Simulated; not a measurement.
The numbers below are computed, except where a source is named.
Q: These are the eigenvalues of the occupied orbitals of an atom or ion with whole-number occupations (hartree). Code: a radial shooting solver on a logarithmic mesh with Libxc functionals. Model: scalar-relativistic Kohn-Sham, exchange-only PBE, spin-polarised, spherical densities, finite nucleus; Fermi nuclear charge, rms radius of each element as measured or else 0.836 A^(1/3) + 0.57 fm.

| orbital | eigenvalue |
|---|---|
| 1s up | -4854.150 |
| 1s down | -4854.150 |
| 2s up | -927.3685 |
| 2s down | -927.3676 |
| 2p up | -755.8844 |
| 2p down | -755.8834 |
| 3s up | -238.8170 |
| 3s down | -238.7926 |
| 3p up | -191.7899 |
| 3p down | -191.7641 |
| 3d up | -154.1701 |
| 3d down | -154.1498 |
| 4s up | -63.40098 |
| 4s down | -63.38497 |
| 4p up | -48.06636 |
| 4p down | -48.05296 |
| 4d up | -33.75293 |
| 4d down | -33.73791 |
| 4f up | -19.00444 |
| 4f down | -18.98057 |
| 5s up | -15.16314 |
| 5s down | -15.08335 |
| 5p up | -10.31150 |
| 5p down | -10.20782 |
| 5d up | -5.50764 |
| 5d down | -5.38246 |
| 6p up | -1.79658 |
| 6p down | -1.69957 |
| 5f up | -1.14001 |
| 5f down | -1.00925 |
| 7p up | -0.50829 |

Which element is it, and in what charge state? The configuration may be excited. Open shells, if any, are filled with parallel spins first.

A: Z = 97, berkelium, charge +2: Bk2+ in [Xe] 4f14 5d10 5f9 6p6 7p2. The list shows which subshells hold electrons but not how many an open one holds; the 1s level, -4854.1 hartree, gives Z - s = 98.5 by -(Z - s)^2/2, which with screening and relativity narrows Z to a few neighbours, and the depths of the outer levels then fix element, charge and occupations together.

The run behind this needed 0.31 s of wall time on one thread (processor not recorded).
